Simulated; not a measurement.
# Nudged elastic band run: FGeH₄NS₂

The input (input.yaml):

```yaml
crystal:
  periodic: [false, false, false]
  atoms:
    - { symbol: "N", position_ang: [0.584247, 0.852683, -1.438291] }
    - { symbol: Ge, position_ang: [0.189782, -0.161114, 0.030946] }
    - { symbol: F, position_ang: [1.727545, -0.318574, 0.876921] }
    - { symbol: S, position_ang: [-0.577, -2.090609, -0.756337] }
    - { symbol: S, position_ang: [-1.150834, 0.629251, 1.658098] }
    - { symbol: H, position_ang: [0.944178, 1.786747, -1.209689] }
    - { symbol: H, position_ang: [-0.206865, 0.947839, -2.085413] }
    - { symbol: H, position_ang: [-1.314485, -2.294735, 0.371023] }
    - { symbol: H, position_ang: [-0.108267, 0.602111, 2.535641] }
basis:
  gaussian: { orbitals: def2-SVP }
hamiltonian:
  xc: pbe
  dispersion: d4
neb:
  order_check: false
  images: 7
  f_tol: 0.05
  max_iterations: 60
  initial_path: idpp
  final_atoms:
    - { symbol: "N", position_ang: [0.54462242, 0.89544872, -1.36026894] }
    - { symbol: Ge, position_ang: [0.4247143, -0.2197567, 0.08509954] }
    - { symbol: F, position_ang: [2.092222, -0.61414876, 0.46658155] }
    - { symbol: S, position_ang: [-0.74826739, -1.97196104, -0.62007342] }
    - { symbol: S, position_ang: [-0.30187906, 0.51991602, 2.08013172] }
    - { symbol: H, position_ang: [1.10177409, 1.73899629, -1.17905118] }
    - { symbol: H, position_ang: [-0.36793546, 1.17126701, -1.74110849] }
    - { symbol: H, position_ang: [-1.09813335, -2.30127619, 0.65504879] }
    - { symbol: H, position_ang: [-1.55881654, 0.73511365, 1.59653942] }
```

Run as:

```bash
$ dft run input.yaml --threads 2 --pin off --max-ram 3072MiB --backend cpu --events-out ev --progress --plain --runs-dir out
```

Output, in part (warnings, iteration lines, the closing report on the highest movable image, with atoms numbered from 0):

```
NEB end point (image 0): max|allowed force component| = 6.920e-3 eV/Å (the criterion of neb.relax_end_points is 1.000e-2)
NEB end point (image 8): max|allowed force component| = 1.353e-2 eV/Å (the criterion of neb.relax_end_points is 1.000e-2)
NEB iter   1: max|band force component| = 5.709e-1 eV/Å  barrier→ = 0.2225 eV  barrier← = 0.1998 eV  Δτ_max = 0.1965 Å  (257 SCF iters)
NEB iter   2: max|band force component| = 3.747e-1 eV/Å  barrier→ = 0.1648 eV  barrier← = 0.1421 eV  CI = image 5  Δτ_max = 0.1254 Å  (219 SCF iters)
NEB iter   3: max|band force component| = 2.018e-1 eV/Å  barrier→ = 0.0973 eV  barrier← = 0.0746 eV  CI = image 5  Δτ_max = 0.0761 Å  (203 SCF iters)
NEB iter   4: max|band force component| = 7.889e-2 eV/Å  barrier→ = 0.0855 eV  barrier← = 0.0628 eV  CI = image 5  Δτ_max = 0.1254 Å  (201 SCF iters)
NEB iter   5: max|band force component| = 5.724e-2 eV/Å  barrier→ = 0.0765 eV  barrier← = 0.0538 eV  CI = image 5  Δτ_max = 0.1682 Å  (198 SCF iters)
NEB iter   6: max|band force component| = 1.931e-1 eV/Å  barrier→ = 0.0691 eV  barrier← = 0.0464 eV  CI = image 4  Δτ_max = 0.0842 Å  (197 SCF iters)
NEB iter   7: max|band force component| = 9.126e-2 eV/Å  barrier→ = 0.0682 eV  barrier← = 0.0454 eV  CI = image 4  Δτ_max = 0.1104 Å  (199 SCF iters)
NEB iter   8: max|band force component| = 1.436e-1 eV/Å  barrier→ = 0.0674 eV  barrier← = 0.0447 eV  CI = image 4  Δτ_max = 0.0555 Å  (199 SCF iters)
NEB iter   9: max|band force component| = 1.250e-1 eV/Å  barrier→ = 0.0669 eV  barrier← = 0.0441 eV  CI = image 4  Δτ_max = 0.0561 Å  (200 SCF iters)
NEB iter  10: max|band force component| = 1.213e-1 eV/Å  barrier→ = 0.0665 eV  barrier← = 0.0438 eV  CI = image 4  Δτ_max = 0.0554 Å  (200 SCF iters)
NEB iter  11: max|band force component| = 1.087e-1 eV/Å  barrier→ = 0.0664 eV  barrier← = 0.0437 eV  CI = image 4  Δτ_max = 0.0554 Å  (202 SCF iters)
NEB iter  12: max|band force component| = 7.164e-2 eV/Å  barrier→ = 0.0664 eV  barrier← = 0.0437 eV  CI = image 4  Δτ_max = 0.0553 Å  (191 SCF iters)
NEB iter  13: max|band force component| = 4.231e-2 eV/Å  barrier→ = 0.0664 eV  barrier← = 0.0436 eV  CI = image 4  Δτ_max = 0.0000 Å  (378 SCF iters)
Total energy: -82424.77133586 eV, -3029.0544770760 hartree
Atom 0 at     0.236551     0.795452    -1.627391 Å, force     0.004132    -0.009577    -0.000800 eV/Å
Atom 1 at     0.273550    -0.021499     0.006184 Å, force     0.001535    -0.001273     0.001759 eV/Å
Atom 2 at     1.966672     0.078130     0.481566 Å, force    -0.002786     0.000082    -0.001949 eV/Å
Atom 3 at    -0.283029    -2.156439    -0.288589 Å, force     0.000287    -0.000628    -0.001442 eV/Å
Atom 4 at    -0.954798     1.010922     1.573618 Å, force    -0.000823     0.001887     0.001061 eV/Å
Atom 5 at     0.974271     1.503419    -1.717602 Å, force     0.002325     0.005504    -0.000514 eV/Å
Atom 6 at    -0.667289     1.210453    -1.877055 Å, force    -0.004490     0.003337     0.001399 eV/Å
Atom 7 at    -0.453711    -2.387137     1.043613 Å, force     0.000197     0.001480     0.000687 eV/Å
Atom 8 at    -1.003916    -0.079703     2.388555 Å, force    -0.000375    -0.000813    -0.000200 eV/Å
Dipole moment:    -0.338376     0.130390     0.052036 e Å
```

The forces met the threshold. A vibrational analysis at the climbing image gives one clearly imaginary mode, 143i cm⁻¹: a first-order saddle point.

Final band (atoms are numbered from 1 in the order of the input):

| image | path coordinate (Å) | energy (eV) | dihedral S4–Ge2–S5–H9 (°) |
| --- | --- | --- | --- |
| 0 | 0.00 | 0.000 | 120 |
| 1 | 0.52 | 0.009 | 93 |
| 2 | 1.04 | 0.032 | 71 |
| 3 | 1.55 | 0.056 | 54 |
| 4 | 2.07 | 0.066 | 38 |
| 5 | 2.76 | 0.048 | 13 |
| 6 | 3.44 | 0.034 | -27 |
| 7 | 4.13 | 0.032 | -42 |
| 8 | 4.81 | 0.023 | -58 |

The run took 2.8 min on 2 threads of Intel(R) Xeon(R) Platinum 8223CL CPU @ 3.00GHz (Skylake/Cascade Lake) (shared host), peak memory 0.21 GiB.
